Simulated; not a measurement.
`P[TeH]` + `[NH2][ZnH]` → `P[NH][ZnH]` + H₂Te at 600 K and 1 bar (ligand exchange at a P–Te bond).

Program: an electronic-structure code. Geometries: PBE0-D4/def2-TZVP. ΔE: electronic, gas phase. CCSD(T)/CBS adds triple-zeta CCSD(T) − MP2 to the extrapolated MP2 energy (def2 sets, frozen cores). Elements past krypton have def2 core potentials. For Te outer-core shells are correlated without core-valence functions, which leaves a few kJ/mol of doubt a bond. Scalar relativity is left out up to krypton. One conformer a species, not always the lowest.

| species | CCSD(T)/CBS energy (Eh) | H − E (kJ/mol) | S (J/(mol·K)) |
| --- | --- | --- | --- |
| `P[TeH]` | -610.46278 | 98.4 | 337.9 |
| `[NH2][ZnH]` | -1834.88092 | 113.5 | 307.4 |
| `P[NH][ZnH]` | -2176.41496 | 150.5 | 378.9 |
| H₂Te | -268.91024 | 52.9 | 255.0 |

H − E and S are ideal-gas, rigid-rotor, harmonic terms from PBE0-D4/def2-TZVP, for one conformer and one mirror image of each species. 1 Eh = 2625.50 kJ/mol, R = 8.31446 J/(mol·K).

Task: By hand: ΔE, ΔH, ΔS and ΔG.

Result: ΔE = (-2176.41496) + (-268.91024) − (-610.46278) − (-1834.88092) = 0.01850 Eh = 48.6 kJ/mol. Δ(H − E) = 150.5 + 52.9 − 98.4 − 113.5 = -8.5, so ΔH = 40.1 kJ/mol. ΔS = 378.9 + 255.0 − 337.9 − 307.4 = -11.4 J/(mol·K). ΔG = 40.1 − 600 × (-11.4)/1000 = 46.9 kJ/mol.

Task: By hand: the equilibrium constant, and the temperature at which ΔG would vanish if ΔH and ΔS stayed fixed.

Result: log₁₀ K = −ΔG/(RT ln 10) = -4.1. ΔH and −TΔS have one sign here, so there is no such temperature.

The number of gas molecules stays the same, so ΔS is small and ΔH decides. A doubt of 5 kJ/mol in ΔE shifts log₁₀ K by 0.4 here. Other conformers and mirror images would add mixing entropy, several J/(mol·K) or more a flexible species. These are equilibria of isolated gas molecules and say nothing of rates. Largest T1 diagnostic: 0.016 (customary marks: 0.02 for closed shells, 0.045 for open ones).

ΔS is within the doubt of such terms, so its sign, and with it that verdict, could turn.

Wall-clock times of runs on species here (3 to 7 atoms): PBE0-D4/def2-TZVP relaxation (4 runs), 1.4 to 23 s each; PBE0-D4/def2-TZVP vibrational analysis (4 runs), 1.5 to 95 s each. They ran on 2 threads of Arm Neoverse V1 (where recorded). Some hosts were shared with other jobs. The program was a development build.
